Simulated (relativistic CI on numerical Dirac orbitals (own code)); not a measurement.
## Calculated levels, At42+

Computed by Dirac-Coulomb-Breit CI, KLI orbitals optimised for each configuration, model QED, unscaled Slater integrals (own radial code, finite nucleus).

Configurations in the expansion (outside the closed core [Ar] 3d10): 4s²4p⁶4d⁷, 4s²4p⁶4d⁶4f, 4s²4p⁵4d⁸, 4s4p⁶4d⁸, 4s²4p⁵4d⁷4f, 4s4p⁶4d⁷4f, 4s²4p⁶4d⁶5s, 4s²4p⁶4d⁵4f5s, 4s²4p⁶4d⁶5p, 4s²4p⁵4d⁷5s, 4s²4p⁶4d⁶5f, 4p⁶4d⁸4f, 4s²4p⁶4d⁵5s5p, 4s²4p⁶4d⁶6s, 4s4p⁶4d⁷5s, 4p⁶4d⁹, 4p⁵4d¹⁰, 4p⁵4d⁹4f, 4s²4p⁶4d⁵5s², 4s²4p⁶4d⁴4f5s², 4s²4p⁵4d⁵4f5s², 4s4p⁶4d⁵4f5s², 4p⁶4d⁸5s, 4p⁵4d⁹5s, 4p⁵4d⁸4f5s, 4p⁶4d⁷5s², 4p⁶4d⁶4f5s², 4p⁵4d⁸5s², 4p⁵4d⁷4f5s². Double excitations out of closed p, d and f shells are left out; levels of such configurations are missing from the list, as are those of other unlisted configurations, and high levels can miss mixing partners.

The lowest level is 4s²4p⁶4d⁷ ⁴F9/2, with 57 % of that term; Hund's rules for 4s²4p⁶4d⁷ give ⁴F with J = 9/2, in agreement.

| No. | Configuration | Term | J | E (cm⁻¹) | % | Lifetime (s) |
| --- | --- | --- | --- | --- | --- | --- |
| 1 | 4s²4p⁶4d⁷ | ⁴F | 9/2 | 0 | 57 |  |
| 2 | 4s²4p⁶4d⁷ | ²P | 3/2 | 51387 | 49 |  |
| 3 | 4s²4p⁶4d⁷ | ²D | 5/2 | 84306 | 50 | 1.62e-01 |
| 4 | 4s²4p⁶4d⁷ | ⁴F | 7/2 | 281280 | 84 | 1.73e-06 |
| 5 | 4s²4p⁶4d⁷ | ²H | 9/2 | 309680 | 36 | 2.91e-06 |
| 6 | 4s²4p⁶4d⁷ | ⁴P | 3/2 | 322260 | 36 | 2.00e-06 |
| 7 | 4s²4p⁶4d⁷ | ⁴P | 5/2 | 329449 | 58 | 3.44e-06 |
| 8 | 4s²4p⁶4d⁷ | ⁴P | 1/2 | 336506 | 50 | 2.53e-06 |
| 9 | 4s²4p⁶4d⁷ | ²H | 11/2 | 342951 | 99 | 3.35e-05 |
| 10 | 4s²4p⁶4d⁷ | ²F | 7/2 | 371198 | 54 | 1.35e-05 |
| 11 | 4s²4p⁶4d⁷ | ²F | 5/2 | 388308 | 61 | 7.06e-06 |
| 12 | 4s²4p⁶4d⁷ | ²D | 3/2 | 466819 | 88 | 4.20e-06 |
| 13 | 4s²4p⁶4d⁷ | ⁴F | 5/2 | 594934 | 63 | 9.00e-07 |
| 14 | 4s²4p⁶4d⁷ | ⁴P | 3/2 | 609532 | 37 | 1.12e-06 |
| 15 | 4s²4p⁶4d⁷ | ²H | 9/2 | 630175 | 57 | 1.70e-06 |
| 16 | 4s²4p⁶4d⁷ | ²P | 1/2 | 633452 | 50 | 1.45e-06 |
| 17 | 4s²4p⁶4d⁷ | ²F | 7/2 | 642772 | 44 | 1.68e-06 |
| 18 | 4s²4p⁶4d⁷ | ²D | 5/2 | 744702 | 69 | 1.26e-06 |
| 19 | 4s²4p⁶4d⁷ | ²D | 3/2 | 936691 | 53 | 6.39e-07 |
| 20 | 4p⁵4d⁸(3F) | ⁴F° | 9/2 | 1970837 | 15 | 9.20e-11 |
| 21 | 4p⁵4d⁸(3F) | ⁴G° | 11/2 | 1982028 | 84 | 6.52e-11 |
| 22 | 4d⁶(3F)4f | ⁴F° | 7/2 | 1989124 | 15 | 7.86e-11 |
| 23 | 4p⁵4d⁸(3F) | ²D° | 5/2 | 1996005 | 40 | 3.57e-11 |
| 24 | 4d⁶(3F)4f | ⁴H° | 11/2 | 2002270 | 22 | 1.00e-09 |
| 25 | 4p⁵4d⁸(1D) | ²P° | 1/2 | 2003361 | 26 | 2.66e-11 |
| 26 | 4p⁵4d⁸(3F) | ⁴F° | 9/2 | 2009861 | 28 | 2.07e-11 |
| 27 | 4d⁶(3P)4f | ⁴D° | 3/2 | 2021496 | 24 | 1.01e-10 |
| 28 | 4d⁶(3F)4f | ⁴D° | 5/2 | 2023260 | 19 | 1.03e-10 |
| 29 | 4p⁵4d⁸(1D) | ²F° | 7/2 | 2024136 | 45 | 5.51e-11 |
| 30 | 4d⁶(3F)4f | ⁴P° | 3/2 | 2030260 | 17 | 9.39e-11 |
| 31 | 4d⁶(3P)4f | ⁴F° | 5/2 | 2038745 | 22 | 1.95e-09 |
| 32 | 4d⁶(3P)4f | ⁴D° | 1/2 | 2038758 | 40 | 3.42e-11 |
| 33 | 4d⁶(3F)4f | ⁴H° | 13/2 | 2040555 | 24 | 2.86e-07 |
| 34 | 4d⁶(3P)4f | ²G° | 9/2 | 2061767 | 20 | 1.37e-10 |
| 35 | 4d⁶(3P)4f | ⁴F° | 7/2 | 2069873 | 20 | 1.03e-10 |
| 36 | 4s²4p⁶4d⁶4f | ⁴D° | 7/2 | 2083113 | 15 | 1.72e-11 |
| 37 | 4d⁶(3P)4f | ²D° | 3/2 | 2098410 | 22 | 2.18e-11 |
| 38 | 4d⁶(3F)4f | ⁴H° | 13/2 | 2099192 | 33 | 6.08e-07 |
| 39 | 4d⁶(3F)4f | ⁴I° | 15/2 | 2113576 | 41 | 2.01e-04 |
| 40 | 4s²4p⁶4d⁶4f | ⁴F° | 7/2 | 2126537 | 17 | 5.77e-12 |
| 41 | 4d⁶(1S)4f | ²F° | 5/2 | 2132187 | 23 | 4.65e-11 |
| 42 | 4p⁵4d⁸(3F) | ²D° | 5/2 | 2142068 | 30 | 1.52e-11 |
| 43 | 4d⁶(3P)4f | ⁴G° | 11/2 | 2145228 | 37 | 2.28e-09 |
| 44 | 4d⁶(3P)4f | ⁴F° | 9/2 | 2150998 | 34 | 2.10e-10 |
| 45 | 4d⁶(3F)4f | ²G° | 9/2 | 2153350 | 18 | 6.20e-12 |
| 46 | 4p⁵4d⁸(1S) | ²P° | 3/2 | 2160374 | 45 | 2.40e-11 |
| 47 | 4s²4p⁶4d⁶4f | ⁴G° | 11/2 | 2175528 | 16 | 5.99e-12 |
| 48 | 4d⁶(3P)4f | ⁴D° | 3/2 | 2183459 | 31 | 5.83e-12 |
| 49 | 4d⁶(3F)4f | ⁴P° | 1/2 | 2190746 | 27 | 7.23e-12 |
| 50 | 4d⁶(3F)4f | ⁴F° | 5/2 | 2201273 | 18 | 8.16e-12 |
| 51 | 4d⁶(1G)4f | ²D° | 3/2 | 2225928 | 18 | 5.96e-12 |
| 52 | 4d⁶(5D)4f | ⁴G° | 7/2 | 2240550 | 22 | 2.93e-11 |
| 53 | 4d⁶(1G)4f | ²F° | 5/2 | 2242721 | 22 | 6.65e-12 |
| 54 | 4d⁶(3P)4f | ⁴G° | 7/2 | 2243883 | 21 | 1.49e-11 |
| 55 | 4d⁶(3P)4f | ²G° | 7/2 | 2249388 | 20 | 1.61e-11 |
| 56 | 4d⁶(5D)4f | ⁶G° | 9/2 | 2254157 | 21 | 2.80e-10 |
| 57 | 4s²4p⁶4d⁶4f | ⁴D° | 5/2 | 2255335 | 13 | 2.19e-11 |
| 58 | 4d⁶(5D)4f | ⁶D° | 3/2 | 2265195 | 20 | 5.00e-11 |
| 59 | 4d⁶(5D)4f | ⁶D° | 1/2 | 2267249 | 43 | 8.89e-11 |
| 60 | 4d⁶(3H)4f | ⁴I° | 11/2 | 2274485 | 34 | 4.05e-10 |
| 61 | 4d⁶(3P)4f | ⁴F° | 3/2 | 2275915 | 22 | 7.49e-11 |
| 62 | 4s²4p⁶4d⁶4f | ⁴F° | 7/2 | 2279053 | 15 | 8.32e-11 |
| 63 | 4p⁵4d⁸(3F) | ⁴G° | 9/2 | 2280057 | 28 | 4.74e-11 |
| 64 | 4s²4p⁵4d⁸ | ²F° | 7/2 | 2283440 | 15 | 3.55e-11 |
| 65 | 4p⁵4d⁸(3F) | ⁴G° | 9/2 | 2285043 | 16 | 6.50e-11 |
| 66 | 4p⁵4d⁸(3P) | ²S° | 1/2 | 2290458 | 20 | 1.82e-11 |
| 67 | 4d⁶(3H)4f | ⁴D° | 5/2 | 2291320 | 25 | 6.84e-11 |
| 68 | 4d⁶(3G)4f | ⁴I° | 13/2 | 2292243 | 27 | 1.50e-08 |
| 69 | 4d⁶(3H)4f | ⁴G° | 11/2 | 2295938 | 32 | 4.02e-10 |
| 70 | 4d⁶(3D)4f | ⁴H° | 7/2 | 2302641 | 19 | 2.89e-10 |

Energies count from the lowest computed level; ° marks odd parity; lifetimes are radiative, by E1, M1, E2, M2, E3 decay to levels of this space only; some are left blank where a channel outside the calculation adds to the decay or the decay crosses a small, uncertain gap. Percentages are summed over parent terms; the parents shown are those of the largest component, closed shells are left out there.

The mean weight of the leading LS term, summed over parents, in these 70 levels is 35 %, and that of the leading jj configuration (from the same eigenvectors) 77 %, so jj coupling describes them better and the LS labels are nominal.

At this charge energies of transitions that change n are usually good to better than 1 %, and those within a shell (Δn = 0) to a few per cent.

LS names give the leading component of a level, which can be under half, so a name can repeat, a term be missing and a line seem to break the LS rules.

Time and hardware: the calculation behind this took 12 s of wall time on one thread of Intel Xeon 6975P-C (Granite Rapids). The host was shared with other jobs.
